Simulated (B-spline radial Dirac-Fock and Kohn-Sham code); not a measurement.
# How the binding energies of No⁺ add up

System: No⁺, configuration [Rn] 5f14 7p1 (not the ground configuration); nuclear rms radius 5.8989 fm (A = 259).

Method: Dirac-Fock ΔSCF + Breit + QED. Computed with a radial finite-basis atomic code. Correlation and solid-state effects are left out. Energies are counted from the vacuum level.

All terms are in eV, carry their sign (relaxation lowers the binding energy) and add up to the binding energy; ⟨r⟩ is the mean radius of the orbital in the initial state.

```tsv
subshell	−ε (Koopmans)	relaxation	Gaunt	retardation	QED	binding energy	⟨r⟩ (bohr)
K (1s)	150397.5	-118.73	-768.29	74.90	-372.11	149213.3	0.012
L1 (2s)	29473.8	-72.30	-99.32	8.09	-66.13	29244.1	0.048
L2 (2p1/2)	28508.8	-79.02	-165.58	14.11	-9.00	28269.3	0.038
L3 (2p3/2)	22016.8	-70.46	-98.19	24.89	-9.44	21863.6	0.050
M1 (3s)	7774.8	-43.21	-20.75	1.80	-15.45	7697.2	0.125
M2 (3p1/2)	7331.3	-45.14	-33.98	2.28	-2.60	7251.8	0.117
M3 (3p3/2)	5782.4	-40.38	-19.59	5.24	-2.68	5725.0	0.138
M4 (3d3/2)	5100.7	-44.54	-15.02	1.55	0.94	5043.7	0.118
M5 (3d5/2)	4809.8	-43.08	-10.65	1.69	0.26	4758.0	0.124
N1 (4s)	2147.9	-22.73	-5.13	0.45	-4.27	2116.2	0.270
N2 (4p1/2)	1939.8	-23.05	-8.45	0.53	-0.63	1908.2	0.267
N3 (4p3/2)	1510.9	-20.49	-4.38	1.32	-0.69	1486.7	0.305
N4 (4d3/2)	1185.1	-21.02	-2.73	0.23	0.27	1161.8	0.298
N5 (4d5/2)	1109.4	-20.32	-1.64	0.28	0.10	1087.9	0.309
N6 (4f5/2)	680.3	-21.58	-0.22	-0.11	0.28	658.7	0.291
N7 (4f7/2)	659.3	-21.19	0.28	-0.09	0.20	638.5	0.297
O1 (5s)	520.3	-10.92	-1.26	0.10	-1.16	507.0	0.550
O2 (5p1/2)	431.5	-10.56	-2.02	0.11	-0.15	418.9	0.566
O3 (5p3/2)	319.8	-8.85	-0.92	0.32	-0.16	310.2	0.646
O4 (5d3/2)	188.4	-7.87	-0.41	0.03	0.07	180.3	0.706
O5 (5d5/2)	171.5	-7.34	-0.17	0.04	0.03	164.0	0.734
O6 (5f5/2)	24.00	-4.69	0.11	-0.03	0.04	19.44	1.013
O7 (5f7/2)	21.36	-4.36	0.17	-0.03	0.03	17.18	1.054
P1 (6s)	84.58	-2.70	-0.23	0.01	-0.24	81.43	1.228
P2 (6p1/2)	55.60	-2.35	-0.31	0.01	-0.02	52.93	1.351
P3 (6p3/2)	37.04	-1.55	-0.10	0.04	-0.02	35.41	1.634
Q2,3 (7p)	7.84	0.00	-0.01	0.00	0.00	7.82	5.201
```

For the deepest level, K (1s), the Breit terms make up -0.465 % of the binding energy, QED -0.249 % and orbital relaxation -0.080 %.
